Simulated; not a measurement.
Input (RI-MP2/cc-pVQZ):
A basis named .json is the Basis Set Exchange file of that set.

Input:
```yaml
crystal:
  periodic: [false, false, false]
  atoms:
    - {symbol: Ge, position_ang: [0.00000000, 0.00000000, 0.00000000]}
    - {symbol: O, position_ang: [-0.00000000, -0.00000000, -1.65214308]}
    - {symbol: O, position_ang: [0.00000000, 0.00000000, 1.65214308]}
basis:
  gaussian:
    orbitals: cc-pVQZ
    fitting: {mean_field: def2-universal-jkfit, correlation: cc-pVQZ-RIFIT.json}
total_charge: 1
magnetization: {spin_polarized: true, initial_magnetization: 1}
correlation: {method: mp2, electrons: outside_noble_gas}
```

End of the output:

```
integrals: 0.13 GiB planned
420 factors; integrals over basis functions are off by at most 1.2e0 eV
490 factors; integrals over basis functions are off by at most 1.4e2 eV
mean field: 0.51 GiB planned
mean field evaluation 1: about -60529.0840 eV, gradient 4.7e1 eV
mean field evaluation 2: about -60531.2562 eV, gradient 4.5e1 eV
mean field evaluation 4: about -60538.2715 eV, gradient 2.9e0 eV
mean field evaluation 8: about -60538.5965 eV, gradient 1.6e-1 eV
mean field evaluation 16: about -60538.6422 eV, gradient 2.6e-6 eV
mean field evaluation 32: about -60538.5115 eV, gradient 4.8e-6 eV
mean field evaluation 64: about -60537.8530 eV, gradient 7.5e0 eV
mean field evaluation 96: about -60538.5966 eV, gradient 1.5e-1 eV
mean field -60538.64217242 eV, -2224.7540652710 hartree, gradient 2.3e-6 eV, S^2 1.277380; 14 other end points of the search recorded, 0 dependent functions left out
16 core orbitals not correlated
reference -60538.64217242 eV, -2224.7540652710 hartree; 8, 7 occupied and 154, 155 virtual orbitals, 490 factors
second order -14.17147885 eV of doubles, -0.00000000 eV of singles
Total energy: -60552.81365127 eV, -2225.2748575130 hartree
```

The determinant is spin-contaminated: <S^2> is 1.28 against 0.75 for a pure state.
